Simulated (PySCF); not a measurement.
An unknown is described by computed data only.

Elements present: C, H, O and Si. Monoisotopic mass: 120.0427 u.

- Dipole: 1.60 D [wB97X-D/def2-SVPD]
- 1H NMR: chemical shifts (computed TMS as zero) by class: 5.27 (1 H), 3.74 (1 H), 3.45 (1 H), 3.38 (3 H), 1.27 (3 H), 0.37 (3 H) ppm [GIAO PBE0/pcSseg-1]
- Valence photoelectron: vertical ionisation energy: 9.71 eV [ΔSCF wB97X-D/def2-SVPD]
- Rotational structure: rotational constants A, B, C: 3.317, 1.136, 0.910 GHz [PBE0-D3(BJ)/def2-SVP]
- XPS: Si2p3/2 106.3, Si2p3/2 106.6, C1s 290.1, C1s 290.6, C1s 292.1, O1s 537.6, Si1s 1846.0, Si1s 1846.5 eV [ΔSCF SCAN, pcX-2 on the ionised atom, pcseg-1 elsewhere, spin-free X2C, 2p3/2 from a spin–orbit splitting computed afterwards within the 2p shell]
- 13C NMR: chemical shifts (computed TMS as zero) by class: 63.7 (1 C), 20.2 (1 C), -1.4 (1 C) ppm [GIAO PBE0/pcSseg-1]

Electronic properties: PySCF, gas phase, density fitting. Levels stand in brackets. Geometry: PBE0-D3(BJ)/def2-SVP, one conformer, isolated molecule. Each NMR value is the plain mean over a class of atoms that symmetry, rotation or inversion makes alike.

**Question.** Which formula fits the mass and the elements?

**Answer.** C3H12OSi2 (calculated 120.0427). No other formula that holds each of these elements comes within 0.0003 u with a fitting electron parity and a possible valence count.

**Question.** What is the compound? Reason from the data.

**Answer.** Numbering: `[CH3:1][CH2:2][O:3][Si@H:4]([CH3:5])[SiH3:6]`. Its formula, C3H12OSi2, gives 0 degrees of unsaturation, so no ring and no π bond. 3 carbons fall into 3 classes; from least to most shielded: sp3 carbon bound to oxygen [C2] (63.7 ppm), methyl carbon [C1] (20.2 ppm), Si-methyl carbon [C5] (-1.4 ppm). Hydrogen classes from least to most shielded: 1 H on an oxygen-bound silicon, Si4 (5.27 ppm), 1 H on an sp3 carbon bound to oxygen, C2 (3.74 ppm), 1 H on an sp3 carbon bound to oxygen, C2 (3.45 ppm), 3 H on an SiH3 silicon, Si6 (3.38 ppm), 3 H on a methyl carbon, C1 (1.27 ppm, a mean of values up to 0.5 ppm apart in this geometry), 3 H on an Si-methyl carbon, C5 (0.37 ppm, a mean of values up to 1.1 ppm apart in this geometry). The core levels belong to: Si2p3/2 106.3 eV, SiH3 silicon [Si6]; Si2p3/2 106.6 eV, oxygen-bound silicon [Si4]; C1s 290.1 eV, Si-methyl carbon [C5]; C1s 290.6 eV, methyl carbon [C1]; C1s 292.1 eV, sp3 carbon bound to oxygen [C2]; O1s 537.6 eV, silyl ether oxygen [O3]; Si1s 1846.0 eV, SiH3 silicon [Si6]; Si1s 1846.5 eV, oxygen-bound silicon [Si4]. The first electron is taken from the HOMO, whose largest Löwdin shares are 0.24 on the SiH3 silicon, 0.22 on the oxygen-bound silicon, 0.18 on the silyl ether oxygen and 0.13 on the Si-methyl carbon. The optimised geometry has point group C1 and is an asymmetric top. Structure: `[SiH3][Si@H](OCC)C`. Computed isomers that give other values at the same levels: `CO[C@@H]([SiH3])C[SiH3]` (vertical ionisation energy: 9.12 eV); `C[Si](C)(C)O[SiH3]` (rotational constant A: 3.031 GHz; this holds for the one conformer computed); `CC[Si@H]([SiH3])OC` (13C chemical shifts (computed TMS as zero) by class: 58.5 (1 C), 15.3 (1 C), 11.9 (1 C) ppm). The assignments are read from this structure; whether some other isomer fits the data as well wasn't checked. The mirror image fits equally.

The values belong to the conformer `[CH3:1][CH2:2][O:3][Si@H:4]([CH3:5])[SiH3:6]`: C1–C2–O3–Si4 -170°, C2–O3–Si4–C5 -66°.

Cost: 7 timed runs behind this (inputs of 18 atoms) took 34 s to 4.6 min of wall time each (median 1.8 min), on one thread (processor not recorded). Among them: PBE0/pcSseg-1 NMR shielding (2 runs), 34 to 36 s each; PBE0-D3(BJ)/def2-SVP geometry optimisation (2 runs), 1.8 to 2.4 min each; TDDFT wB97X-D/def2-SVPD (2 runs), 1.7 to 4.6 min each. Each time covers all that its run computed.
